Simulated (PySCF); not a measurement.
Compound: C2H7GeN3Si.
SMILES with atom numbers: `[SiH3:1][c:2]1[cH:3][n:4]([GeH3:5])[n:6][n:7]1` (hydrogens: H8, H9, H10 on Si1; H11 on C3; H12, H13, H14 on Ge5)

Cartesian coordinates in Å at the PBE0-D3(BJ)/def2-SVP level; atoms count from 1:
```xyz
14
C2H7GeN3Si angstrom
Si     3.2210    0.1473    0.7854
C      1.4004   -0.2040    0.5650
C      0.3291    0.6418    0.3472
N     -0.7527   -0.1716    0.2826
Ge    -2.5823    0.1723   -0.0050
N     -0.3744   -1.4502    0.4491
N      0.8980   -1.4782    0.6188
H      3.4390    1.6145    0.5978
H      4.0286   -0.6014   -0.2210
H      3.6721   -0.2380    2.1550
H      0.2618    1.7217    0.2390
H     -2.9645   -0.4916   -1.3290
H     -2.6705    1.7016   -0.0723
H     -3.3375   -0.4090    1.1902
```

Level: PBE0/pcSseg-1 and CAM-B3LYP/def2-SVPD in PySCF, non-relativistic, on one gas-phase PBE0-D3(BJ)/def2-SVP geometry that isn't relaxed in the solvent. The solvent is an IEF-PCM continuum (van der Waals radii × 1.2). Specific hydrogen bonds and non-electrostatic terms are outside this model. Spin–orbit coupling is left out although an atom past zinc is present.

Gas phase at PBE0/pcSseg-1: HOMO -7.59 eV, LUMO -0.28 eV, dipole 4.81 D.

**Question.** What does the continuum do to the energy, the frontier levels and the dipole at PBE0/pcSseg-1 in benzene and tetrahydrofuran?

**Answer.** 
```json
{"solvent": "benzene", "ε": "2.271", "E(solvent) − E(gas) (kcal/mol)": "-3.22", "polarisation term (kcal/mol)": "-3.60", "distortion of the solute (kcal/mol)": "0.38", "HOMO (eV)": "-7.62", "LUMO (eV)": "-0.28", "dipole (D)": "5.50"}
{"solvent": "tetrahydrofuran", "ε": "7.426", "E(solvent) − E(gas) (kcal/mol)": "-6.09", "polarisation term (kcal/mol)": "-7.48", "distortion of the solute (kcal/mol)": "1.39", "HOMO (eV)": "-7.66", "LUMO (eV)": "-0.33", "dipole (D)": "6.17"}
```

Polarisation term: ½ Σ q·V over the induced surface charges. Distortion: the rise of the solute's own energy as its density leaves the gas-phase optimum. From benzene to tetrahydrofuran the lowering changes by a factor 1.89, Onsager's factor (ε − 1)/(2ε + 1) by 1.77 and ε itself by 3.3.

**Question.** Which radius a makes the point-dipole formula ΔE = −[(ε − 1)/(2ε + 1)]·μ²/a³ give the value in tetrahydrofuran, with the gas-phase dipole?

**Answer.** μ = 1.891 au and |ΔE| = 0.00970 Eh give a = 2.81 Å; the farthest nucleus lies 3.81 Å from the centroid of the nuclei, so such a sphere wouldn't even hold the nuclei. The formula assumes a rigid point dipole at the centre of a sphere.

**Question.** Give the dipole vector in the frame of the coordinates (D, pointing from negative to positive charge), gas and tetrahydrofuran.

**Answer.** Gas (-2.88, 3.78, -0.74), solvent (-3.45, 5.03, -0.93). Its length changes by +28 % and its direction by 3°.

**Question.** Which Hirshfeld charges (PBE0/pcSseg-1) respond most in benzene (means over atoms taken as equivalent)?

**Answer.** 
```
atoms                          environment  gas (e)  solvent (e)  change
   N7               pyridine-type nitrogen   -0.134       -0.153  -0.019
   N6               pyridine-type nitrogen   -0.084       -0.097  -0.013
  H11                    aromatic hydrogen   +0.067       +0.076  +0.009
   C3  aromatic CH next to a ring nitrogen   -0.028       -0.020  +0.008
  Ge5        germanium bonded to N and 3 H   +0.397       +0.402  +0.005
   N4                pyrrole-type nitrogen   -0.063       -0.059  +0.004
```

**Question.** Which Mayer bond orders change most in benzene?

**Answer.** 
```json
{"bond": "N4–Ge5", "length (Å)": "1.884", "gas": "0.612", "solvent": "0.596", "change": "-0.016"}
{"bond": "N4–N6", "length (Å)": "1.344", "gas": "1.128", "solvent": "1.139", "change": "+0.011"}
{"bond": "C3–N4", "length (Å)": "1.355", "gas": "1.157", "solvent": "1.168", "change": "+0.011"}
{"bond": "N6–N7", "length (Å)": "1.284", "gas": "1.504", "solvent": "1.494", "change": "-0.010"}
{"bond": "N7–C2", "length (Å)": "1.371", "gas": "1.272", "solvent": "1.275", "change": "+0.003"}
{"bond": "Si1–H8", "length (Å)": "1.495", "gas": "0.936", "solvent": "0.939", "change": "+0.003"}
{"bond": "C2–C3", "length (Å)": "1.382", "gas": "1.436", "solvent": "1.438", "change": "+0.002"}
{"bond": "Si1–C2", "length (Å)": "1.867", "gas": "0.886", "solvent": "0.885", "change": "-0.001"}
```

Gas phase at CAM-B3LYP/def2-SVPD: HOMO -8.87 eV, LUMO 0.57 eV, dipole 4.85 D.

**Question.** What does the continuum do to the energy, the frontier levels and the dipole at CAM-B3LYP/def2-SVPD in benzene?

**Answer.** 
```csv
solvent,ε,E(solvent) − E(gas) (kcal/mol),polarisation term (kcal/mol),distortion of the solute (kcal/mol),HOMO (eV),LUMO (eV),dipole (D)
benzene,2.271,-3.25,-3.65,0.40,-8.89,0.75,5.59
```

The atom shares or the degeneracy of the LUMO differ from the gas phase in benzene, so that column needn't follow one orbital.

**Question.** How does the static polarisability (CAM-B3LYP/def2-SVPD, frozen core, with the continuum's full static response) change?

**Answer.** 
```
 medium  isotropic (au)  principal values (au)  ⟨r²⟩ of the electrons (bohr²)
    gas           100.8      76.1, 92.9, 133.6                         1925.4
benzene           114.3     86.6, 108.2, 148.1                         1925.2
```

The isotropic value in benzene is 1.13 times the gas-phase one; no cavity-field correction is applied. ⟨r²⟩ is taken about the centre of nuclear charge.

Wall times with 14 atoms in the input: PBE0/pcSseg-1 NMR shielding (3 runs), 27 to 44 s each; TDDFT CAM-B3LYP/def2-SVPD (2 runs), 54 s to 4.7 min each. They ran on one thread of Arm Neoverse V1. This isn't a like-for-like benchmark. The hosts were shared with other jobs, which can slow a run.
